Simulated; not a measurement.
The numbers below are computed, except where a source is named.
Hs IV, configuration [Rn] 5f14 6d3.75 7s1 7p0.25 (fractional occupations, a model configuration).

Code: a radial shooting solver on a logarithmic mesh with Libxc functionals. Model: scalar-relativistic Kohn-Sham, PBE, spin-polarised, spherical densities, point nucleus; open shells are filled with parallel spins first (spin-orbit coupling, left out, can overturn this in heavy ions).

Energy parts (hartree):
part                        energy
total                  -42622.8830
kinetic                 55471.7992
electron-nucleus      -112672.0508
Hartree                 15214.1676
exchange-correlation     -636.7990

Orbitals (lengths in bohr, moments of r in powers of bohr; <r^-3> diverges for s and p1/2; r(max) is where P^2 peaks):
orbital  occ.  eigenvalue (hartree)      <r>      <r^2>    r(max)  <r^-3>
1s up       1             -6438.290  0.01044  0.0001580  0.005744       -
1s down     1             -6438.289  0.01044  0.0001580  0.005744       -
2s up       1             -1288.544  0.04386   0.002312   0.03662       -
2s down     1             -1288.539  0.04386   0.002312   0.03662       -
2p up       3             -986.9248  0.04359   0.002341   0.03347   97690
2p down     3             -986.9203  0.04359   0.002341   0.03347   97690
3s up       1             -342.3149   0.1142    0.01500    0.1055       -
3s down     1             -342.3130   0.1142    0.01500    0.1055       -
3p up       3             -261.5418   0.1232    0.01764    0.1133   25310
3p down     3             -261.5399   0.1232    0.01764    0.1133   25310
3d up       5             -209.8652   0.1133    0.01498   0.09361    2337
3d down     5             -209.8618   0.1133    0.01498   0.09361    2337
4s up       1             -96.40607   0.2441    0.06728    0.2340       -
4s down     1             -96.40187   0.2441    0.06728    0.2340       -
4p up       3             -70.29340   0.2720    0.08398    0.2598    7223
4p down     3             -70.28954   0.2720    0.08398    0.2598    7223
4d up       5             -50.60720   0.2808    0.09056    0.2624   625.4
4d down     5             -50.60262   0.2808    0.09056    0.2624   625.4
4f up       7             -31.76820   0.2679    0.08289    0.2220   146.3
4f down     7             -31.76386   0.2679    0.08288    0.2220   146.3
5s up       1             -24.81607   0.4860     0.2640    0.4692       -
5s down     1             -24.80630   0.4860     0.2641    0.4692       -
5p up       3             -16.25434   0.5602     0.3521    0.5347    1996
5p down     3             -16.24578   0.5602     0.3521    0.5348    1995
5d up       5              -9.22987   0.6370     0.4599    0.5904   149.8
5d down     5              -9.22101   0.6367     0.4593    0.5904   149.9
6s up       1              -5.10375    1.022      1.163    0.9502       -
6s down     1              -5.06067    1.015      1.148    0.9477       -
6p up       3              -2.95179    1.283      1.841     1.160   358.0
6p down     3              -2.86723    1.269      1.802     1.152   370.9
5f up       7              -2.79250   0.8017     0.7550    0.6698   23.32
5f down     7              -2.77134   0.7958     0.7418    0.6692   23.57
6d up    3.75              -1.32608    1.793      3.643     1.535   15.94
7s up       1              -1.29869    2.334      6.045     2.142       -
6d down     0              -1.20170    1.785      3.622     1.512   16.56
7s down     0              -1.17361    2.354      6.151     2.154       -
7p up    0.25              -0.84936    3.037      10.26     2.778   60.16

The highest occupied level is 7p up at -23.112 eV. The configuration is held as typed, so some empty levels lie below it. The density falls to 0.001 e/bohr^3 at r = 3.86 bohr.

Time and hardware: the calculation behind this needed 0.41 s (wall time) on one thread (processor not recorded).
